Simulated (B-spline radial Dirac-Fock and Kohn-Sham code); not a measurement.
Form factor and incoherent scattering function of Po⁵⁺

System: polonium as Po⁵⁺ in the configuration [Xe] 4f14 5d10 6s1.

Method: relativistic Hartree-Fock (Dirac-Fock) wave functions, averaged over the configuration. Computed with a radial B-spline solver. f₀ is the Fourier transform of the spherical electron density, S the Waller-Hartree incoherent function, and s = sin θ/λ. The electron scattering factor follows from the Mott-Bethe formula f_e = 0.023934 Å⁻¹·(Z − f₀)/s².

| s (Å⁻¹) | f₀ | S | f_e (Å) |
| --- | --- | --- | --- |
| 0 | 79.000 | 0.000 | – |
| 0.05 | 78.401 | 0.620 | 53.601 |
| 0.1 | 76.682 | 2.267 | 17.514 |
| 0.15 | 74.052 | 4.471 | 10.582 |
| 0.2 | 70.792 | 6.823 | 7.903 |
| 0.25 | 67.188 | 9.128 | 6.438 |
| 0.3 | 63.484 | 11.359 | 5.456 |
| 0.35 | 59.858 | 13.534 | 4.717 |
| 0.4 | 56.422 | 15.665 | 4.125 |
| 0.45 | 53.236 | 17.749 | 3.636 |
| 0.5 | 50.318 | 19.781 | 3.225 |
| 0.6 | 45.247 | 23.668 | 2.576 |
| 0.7 | 41.024 | 27.252 | 2.099 |
| 0.8 | 37.415 | 30.442 | 1.742 |
| 0.9 | 34.235 | 33.217 | 1.470 |
| 1 | 31.371 | 35.637 | 1.260 |
| 1.1 | 28.769 | 37.796 | 1.092 |
| 1.2 | 26.413 | 39.774 | 0.957 |
| 1.4 | 22.444 | 43.367 | 0.752 |
| 1.6 | 19.444 | 46.604 | 0.604 |
| 1.8 | 17.273 | 49.558 | 0.493 |
| 2 | 15.706 | 52.253 | 0.409 |
| 2.5 | 13.065 | 57.793 | 0.272 |
| 3 | 10.893 | 61.725 | 0.194 |
| 3.5 | 8.910 | 64.546 | 0.147 |
| 4 | 7.318 | 66.703 | 0.115 |
| 5 | 5.445 | 69.860 | 0.075 |
| 6 | 4.569 | 72.047 | 0.053 |

f₀ starts at the number of electrons, 79, and has fallen to half at s ≈ 0.74 Å⁻¹. The sum of ⟨r²⟩ over the electrons is 32.87 bohr². For an ion f_e diverges as s goes to zero, because of the net charge.
